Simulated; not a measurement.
Reactions of `[F][Ti]([F])([F])[SH]`.

Isolated molecules relaxed with PBE0-D4/def2-TZVP; ΔE leaves out vibrations. CCSD(T)/CBS is the MP2 limit (def2-TZVPP, def2-QZVPP) plus CCSD(T) − MP2 in def2-TZVPP, frozen cores. This one scheme is used for every species. DFT in def2-TZVPP. For Se, Ti outer-core shells are correlated without core-valence functions, which leaves a few kJ/mol of doubt a bond. Scalar relativity is left out up to krypton. Each species was taken in one conformer, which may not be the lowest.

```json
{"reaction": "`[F][Ti]([F])([F])[SH]` + `[SiH3][SiH2]O[SiH2]S` → `[F][Ti]([F])([SH])[SH]` + `F[SiH2]O[SiH2][SiH3]`", "CCSD(T)/CBS(def2) (eV)": "?"}
{"reaction": "`[F][Ti]([F])([F])[SH]` + ethanol → `CC[O][Ti]([F])([F])[F]` + H₂S", "CCSD(T)/CBS(def2) (eV)": "-0.66"}
{"reaction": "`[F][Ti]([F])([F])[SH]` + H₂O → `[OH][Ti]([F])([F])[F]` + H₂S", "CCSD(T)/CBS(def2) (eV)": "-0.38"}
{"reaction": "`[F][Ti]([F])([F])[SH]` + `CCOC(F)(F)F` → `CC[O][Ti]([F])([F])[F]` + `FC(F)(F)S`", "CCSD(T)/CBS(def2) (eV)": "?"}
{"reaction": "`[F][Ti]([F])([F])[SH]` + `ClC[SiH2][SeH]` → `[F][Ti]([F])([F])[SeH]` + `S[SiH2]CCl`", "CCSD(T)/CBS(def2) (eV)": "-0.02"}
{"reaction": "`[F][Ti]([F])([F])[SH]` + `[OH][Al]([F])[SiH3]` → `[OH][Ti]([F])([F])[SH]` + `[F][Al]([F])[SiH3]`", "CCSD(T)/CBS(def2) (eV)": "-0.16"}
```

(1) Fill in the missing values. (An estimate is asked.)

Largest T1 diagnostic: 0.026, for `[F][Ti]([F])([SH])[SH]`, so its coupled-cluster energy is less sure.

Answers

(1) The calculation gave: `[F][Ti]([F])([F])[SH]` + `[SiH3][SiH2]O[SiH2]S` → `[F][Ti]([F])([SH])[SH]` + `F[SiH2]O[SiH2][SiH3]`: -0.21 eV; `[F][Ti]([F])([F])[SH]` + `CCOC(F)(F)F` → `CC[O][Ti]([F])([F])[F]` + `FC(F)(F)S`: -0.10 eV.

Wall-clock times of runs on species here (3 to 13 atoms): PBE0-D4/def2-TZVPP single point (17 runs), 0.2 to 17 s each on 2 to 4 threads, plus one NVIDIA H100 GPU for 2 of the runs; PBE0-D4/def2-TZVP vibrational analysis (13 runs), 0.8 s to 2.6 min each on 2 to 4 threads, plus one NVIDIA H100 GPU for 2 of the runs. They ran on various AMD EPYC, Arm Neoverse and Intel Xeon processors (where recorded). Some hosts and some GPUs were shared, and the program was a development build.
